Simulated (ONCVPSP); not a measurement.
**Scattering properties, ONCV potential for Al**

```
Element                 : Al
Generator               : ONCVPSP 4.0.1
Type                    : optimised norm-conserving Vanderbilt (ONCV)
Functional              : PBEsol
Relativity              : scalar-relativistic
Frozen core             : [Ne]
Valence charge          : 3
Reference configuration : 3s1.5 3p1.5
Partial waves           : 3s: rc 1.60 bohr, ncon 4, nbas 9, qcut 3.9 1/bohr, 2 projectors, debl 3.8 Ha; 3p: rc 2.60 bohr, ncon 4, nbas 8, qcut 2.7 1/bohr, 2 projectors, debl 4 Ha; d scattering state at 0.19 Ha: rc 2.85 bohr, ncon 5, nbas 8, qcut 3.8 1/bohr, 2 projectors, debl 2.1 Ha
Local potential         : polynomial inside 1.05 bohr (lpopt 5, dvloc0 6 Ha)
Core correction         : Teter function, fcfact 5, rcfact 1.25
```

The phase is arctan(r·R′/R) of the radial function R(r), unwrapped; energies in Ha, scanned from -2 to 5 Ha. A pole is an energy at which the radial function vanishes at the test radius. The pseudo phase is shifted by a multiple of π to meet the all-electron one at the reference energy, and phase errors are pseudo minus all-electron; the curves can meet again beyond the range given. Levels narrower than the energy grid can be missing from the lists of poles.

```json
{"channel": "s", "radius (bohr)": "1.62", "reference energy (Ha)": "-0.30", "poles, all-electron": "3.40", "poles, pseudo": "3.40", "unbroken range about the reference energy with phases within 0.05 rad": "the whole range", "phase error 1 Ha above the reference energy (rad)": "-0.005"}
{"channel": "p", "radius (bohr)": "2.65", "reference energy (Ha)": "-0.11", "poles, all-electron": "0.69, 3.93", "poles, pseudo": "0.68, 3.93", "unbroken range about the reference energy with phases within 0.05 rad": "below 1.6", "phase error 1 Ha above the reference energy (rad)": "-0.006"}
{"channel": "d", "radius (bohr)": "2.89", "reference energy (Ha)": "0.19", "poles, all-electron": "0.89, 3.12", "poles, pseudo": "0.89, 3.12", "unbroken range about the reference energy with phases within 0.05 rad": "below 4.2", "phase error 1 Ha above the reference energy (rad)": "+0.000"}
```

Phases in the d channel:

```
E (Ha)  all-electron  pseudo
 -1.98         1.363   1.363
 -1.80         1.352   1.351
 -1.62         1.337   1.337
 -1.44         1.321   1.321
 -1.26         1.300   1.300
 -1.08         1.273   1.273
 -0.90         1.239   1.239
 -0.72         1.191   1.191
 -0.54         1.120   1.120
 -0.36         1.003   1.003
 -0.18         0.779   0.779
  0.00         0.273   0.273
  0.18        -0.570  -0.570
  0.36        -1.102  -1.102
  0.54        -1.344  -1.344
  0.72        -1.480  -1.480
  0.90        -1.577  -1.577
  1.08        -1.666  -1.666
  1.26        -1.774  -1.774
  1.44        -1.959  -1.958
  1.62        -2.462  -2.460
  1.80        -3.694  -3.692
  1.98        -4.261  -4.261
  2.16        -4.450  -4.450
  2.34        -4.543  -4.543
  2.52        -4.600  -4.600
  2.70        -4.642  -4.641
  2.88        -4.675  -4.674
  3.06        -4.704  -4.703
  3.24        -4.731  -4.730
  3.42        -4.759  -4.757
  3.60        -4.790  -4.786
  3.78        -4.828  -4.821
  3.96        -4.881  -4.867
  4.14        -4.967  -4.935
  4.32        -5.144  -5.057
  4.50        -5.691  -5.343
  4.68        -6.932  -6.227
  4.86        -7.428  -7.169
```

Cost: the ONCVPSP run behind this took 4.5 s (wall time) on one thread (processor not recorded).
